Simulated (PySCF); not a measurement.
## How exact exchange moves a shielding

Molecule: SMILES O[SiH2][SeH], H4OSeSi.

Atom-mapped SMILES (the numbers label the heavy atoms): `[OH:1][SiH2:2][SeH:3]`. Hydrogens are named by the atom that carries them.

GIAO shieldings (ppm, equivalent atoms averaged) in PySCF 2.14.0 with density-fitted response routines on the PBE0-D3(BJ)/def2-SVP geometry, basis pcSseg-2, gas phase, non-relativistic:

```csv
functional,exact exchange (%),σ(O1),σ(Si2),σ(Se3)
BLYP,0,254.3,322.8,1919.8
BP86,0,259.5,332.2,1967.6
PBE,0,258.6,333.6,1972.3
B3LYP,20,264.4,337.4,1980.8
PBE0,25,270.9,351.6,2047.7
mPW1PW91,25,270.9,350.6,2039.5
HF,100,290.2,402.4,2166.1
```

(1) Fit each shielding as a line in the percentage of exact exchange.

(2) What does the line predict for BHandHLYP (50 %), and what does the run give?

Answers

(1) σ(O1) = 259.0 + 0.33 x (rms 2.8 ppm); σ(Si2) = 329.4 + 0.73 x (rms 4.4 ppm); σ(Se3) = 1961.3 + 2.14 x (rms 24.5 ppm). The functionals also differ in their semilocal parts, which the line can't hold; Hartree–Fock has no correlation at all.

(2) σ(O1): 275.5 predicted, 275.7 computed; σ(Si2): 365.9 predicted, 359.9 computed; σ(Se3): 2068.3 predicted, 2055.6 computed ppm.

Timing: 8 timed runs behind this (inputs of 7 atoms) took 9.2 to 20 s of wall time each (median 14 s), on one thread of Arm Neoverse V1 (where recorded). Among them: HF/pcSseg-2 NMR shielding, 9.2 s; mPW1PW91/pcSseg-2 NMR shielding, 13 s; BLYP/pcSseg-2 NMR shielding, 19 s; PBE/pcSseg-2 NMR shielding, 20 s. This isn't a like-for-like benchmark. Some hosts were shared, so the times are rough.
